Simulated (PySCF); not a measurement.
A calculated (UHF, PySCF 2.14, cc-pVDZ-X2C, scalar relativity by spin-free X2C-1e) atom or ion has these occupied shells.

| shell | electrons | orbital energy (eV) | rms radius, mean of both spins (bohr) |
| --- | --- | --- | --- |
| 1s | 2 | -149990.6 | 0.0129 |
| 2s | 2 | -29401.9 | 0.0525 |
| 2p | 6 | -23723.4 | 0.0510 |
| 3s | 2 | -7754.6 | 0.135 |
| 3p | 6 | -6192.6 | 0.142 |
| 3d | 10 | -4918.4 | 0.131 |
| 4s | 2 | -2136.9 | 0.287 |
| 4p | 6 | -1619.7 | 0.313 |
| 4d | 10 | -1131.8 | 0.327 |
| 4f | 14 | -661.20 | 0.316 |
| 5s | 2 | -511.06 | 0.582 |
| 5p | 6 | -341.70 | 0.658 |
| 5d | 10 | -169.84 | 0.769 |
| 6s | 2 | -75.672 | 1.30 |
| 6p | 6 | -33.160 | 1.66 |
| 5f | 14 | -14.021 | 1.15 |
| 7s | 2 | -5.621 | 4.35 |

(1) Name the element and its charge.

Results:

(1) No (nobelium, neutral), in [Rn] 5f14 7s2, closed-shell 1S.
